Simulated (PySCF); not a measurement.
Geometry:
```
atom   x (Å)   y (Å)   z (Å)
 Cu1   0.000  -0.063   1.742
 As2  -0.031  -0.072   4.064
  H3  -1.092  -0.843   4.815
  H4  -0.188   1.231   4.814
  H5   1.156  -0.589   4.844
  C6   0.009  -0.017  -0.166
  C7  -1.182  -0.084  -0.916
  C8  -1.187  -0.047  -2.312
  C9   0.013   0.059  -3.013
 C10   1.211   0.127  -2.303
 C11   1.201   0.089  -0.908
 H12  -2.147  -0.168  -0.404
 H13  -2.135  -0.102  -2.856
 H14   0.014   0.088  -4.106
 H15   2.160   0.210  -2.841
 H16   2.164   0.145  -0.388
```

Geometry: PBE0-D3(BJ)/def2-SVP; GIAO absolute shieldings from PySCF, gas phase, non-relativistic, averaged over equivalent atoms.

At B3LYP/pcSseg-1 (pcSseg-2 on Cu) (256 basis functions, 68 s wall time on 1 thread of an Arm Neoverse V1, shared host):
```
   atoms  σ (ppm)
     Cu1   1176.0
     As2   1751.3
 H12/H16    23.93
     H14    24.35
 H13/H15    24.37
H3/H4/H5    27.88
      C6     13.9
  C7/C11     33.7
  C8/C10     46.8
      C9     47.7
```

Predict the values at PBE0/pcSseg-1 (pcSseg-2 on Cu) on the same geometry.

Results:


```csv
atoms,σ at PBE0/pcSseg-1 (pcSseg-2 on Cu),change
Cu1,1213.7,+37.7
As2,1796.9,+45.6
H12/H16,23.67,-0.26
H14,24.11,-0.24
H13/H15,24.12,-0.25
H3/H4/H5,27.68,-0.20
C6,21.5,+7.6
C7/C11,39.4,+5.7
C8/C10,52.5,+5.7
C9,53.4,+5.7
```

The largest change is at As2 (arsenic bonded to Cu, 3 H). Cost: 256 basis functions, 91 s wall time on 1 thread of an Arm Neoverse V1, shared host. The order of the carbon signals is the same at both levels.

Relativistic effects, spin–orbit coupling among them, are left out; they matter for As and for the light atoms bonded to it.
